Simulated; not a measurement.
Computed order of ionisation of rubidium. At each step one electron was removed from each of the four highest sub-shells of the ion before, moves of one valence electron (up to charge 6) and the configuration listed by NIST were tried, and the lowest configuration was kept. Method: Dirac Kohn-Sham, relativistic LDA (MacDonald-Vosko exchange, VWN5 correlation), spin-unpolarised, spherical densities, finite nucleus; Fermi nuclear charge, rms radius of each element as measured or else 0.836 A^(1/3) + 0.57 fm; computed with a radial shooting solver on a logarithmic mesh with Libxc functionals. Sub-shells are occupied by j as written (lower j first in brackets).

species        lowest configuration found  NIST configuration  margin to the next tried (eV)  IE (eV)  NIST IE (eV)       kind
Rb                               [Kr] 5s1                same                          1.588    4.269         4.177       exp.
Rb+                                  [Kr]                same                         16.658   27.428        27.290       exp.
Rb2+     [Ar] 3d10 4s2 4p(1/2: 2, 3/2: 3)                same                          0.999   39.941        39.247  semi-emp.
Rb3+     [Ar] 3d10 4s2 4p(1/2: 2, 3/2: 2)                same                          1.096   53.318          52.2  semi-emp.
Rb4+     [Ar] 3d10 4s2 4p(1/2: 2, 3/2: 1)                same                          1.198   67.447          68.4     theory
Rb5+     [Ar] 3d10 4s2 4p(1/2: 2, 3/2: 0)                same                          1.304   83.640            83     theory
Rb6+     [Ar] 3d10 4s2 4p(1/2: 1, 3/2: 0)                same                         18.251   99.192         98.67  semi-emp.
Rb7+                        [Ar] 3d10 4s2                same                         18.834   134.56         132.8  semi-emp.
Rb8+                        [Ar] 3d10 4s1                same                         96.752   151.72        150.63       exp.
Rb9+                            [Ar] 3d10                same                         102.12   277.07         277.1       exp.
Rb10+             [Ar] 3d(3/2: 4, 5/2: 5)                same                          1.697   317.69           313     theory
Rb11+             [Ar] 3d(3/2: 4, 5/2: 4)                same                          1.785   360.12           356     theory
Rb12+             [Ar] 3d(3/2: 4, 5/2: 3)                same                          1.878   404.29           400     theory
Rb13+             [Ar] 3d(3/2: 4, 5/2: 2)                same                          1.973   450.17           443     theory

Reference values: NIST Atomic Spectra Database (exp. = measured, semi-emp. = semi-empirical, theory = theoretical value adopted there). Spin polarisation and multiplet splitting are left out, so open shells lie too high by an amount that depends on their filling.

Beside tabulated values, note that spin-unpolarised runs miss the spin-polarisation part of the exchange energy of open shells.

Run times: 15 timed runs behind this needed 0.09 to 5.9 s of wall time each (median 0.12 s), on one thread (processor not recorded).
